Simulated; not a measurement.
Values are calculated unless marked as measured or tabulated.
Kinetic energies: the exact non-interacting value of the Kohn-Sham orbitals and orbital-free approximations, in hartree. Species: Cn [Rn] 5f14 6d10 7s2; Sb [Kr] 4d10 5s2 5p3; Bi3+ [Hg]; Ca [Ar] 4s2. Code: a radial shooting solver on a logarithmic mesh with Libxc functionals. Model: non-relativistic Kohn-Sham, PBE, spin-polarised, spherical densities, point nucleus. Every spin shell is full or empty, so the densities are truly spherical. Functionals are evaluated on that one density, not self-consistently.

| functional | Cn | Sb | Bi3+ | Ca |
|---|---|---|---|---|
| exact | 40936.4 | 6313.03 | 20093.0 | 676.672 |
| Thomas-Fermi | 39245 | 5981.1 | 19178 | 629.68 |
| von Weizsacker | 12934 | 2606.3 | 7026.4 | 383.41 |
| TF + vW | 52180 | 8587.4 | 26204 | 1013.1 |
| TF + vW/9 | 40682 | 6270.7 | 19959 | 672.28 |
| TF + vW/5 | 41832 | 6502.4 | 20583 | 706.36 |
| LC94 | 40953 | 6317.7 | 20099 | 677.24 |
| revAPBEK | 41005 | 6332.1 | 20131 | 680.16 |
| Perdew 92 | 40685 | 6271.3 | 19960 | 672.37 |
| Thakkar | 40583 | 6276.9 | 19936 | 675.28 |
| Pearson | 40634 | 6255.8 | 19929 | 667.15 |
| Ernzerhof | 40754 | 6288.0 | 20000 | 675.80 |

Timing: 4 timed runs behind this took 0.23 to 0.54 s of wall time each, on one thread (processor not recorded).
